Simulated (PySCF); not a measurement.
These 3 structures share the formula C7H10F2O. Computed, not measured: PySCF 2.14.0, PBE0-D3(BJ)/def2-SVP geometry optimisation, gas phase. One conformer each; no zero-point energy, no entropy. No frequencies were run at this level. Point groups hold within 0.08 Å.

Question: Rank from lowest to highest electronic energy at this level (kJ/mol).
A. `[CH3:1][O:2][C@@H:3]1[CH2:4][CH2:5][CH:6]=[C:7]1[CH:8]([F:9])[F:10]` with C1–O2–C3–C4 -75°, C6–C7–C8–F9 117°, O2–C3–C4–C5 -139°, C3–C4–C5–C6 20°, C4–C5–C6–C7 -13°, O2–C3–C7–C6 136°
B. `[F:1][CH:2]([F:3])[O:4][CH2:5][CH2:6][CH:7]=[C:8]1[CH2:9][CH2:10]1` with F1–C2–O4–C5 -80°, C2–O4–C5–C6 81°, O4–C5–C6–C7 179°, C5–C6–C7–C8 -118°
C. `[F:1][CH2:2][C@@H:3]1[CH2:4][C@H:5]2[CH2:6][CH2:7][C@:8]1([F:9])[O:10]2` with F1–C2–C3–C4 -58°

Answer: C (0.0), A (77.3), B (174.5).

As drawn, the highest has a three-membered ring, two fluorines on one carbon and a C=C bond outside aromatic rings, which the lowest lacks.

| SMILES | E (Eh) | E rel (kJ/mol) | dipole (D) | point group | A, B, C (MHz) |
| --- | --- | --- | --- | --- | --- |
| FC[C@@H]1C[C@H]2CC[C@]1(F)O2 | -546.69039 | 0.0 | 2.60 | C1 | 2245, 1157, 921.6 |
| CO[C@@H]1CCC=C1C(F)F | -546.66096 | 77.3 | 2.92 | C1 | 1709, 1082, 732.4 |
| FC(F)OCCC=C1CC1 | -546.62393 | 174.5 | 2.95 | C1 | 4692, 423.2, 415.8 |

Timing: 3 timed runs behind this (PBE0-D3(BJ)/def2-SVP geometry optimisation; inputs of 20 atoms) took 2.9 to 6.1 min of wall time each, on one thread of Arm Neoverse V1 (where recorded). Some hosts were shared with other jobs.
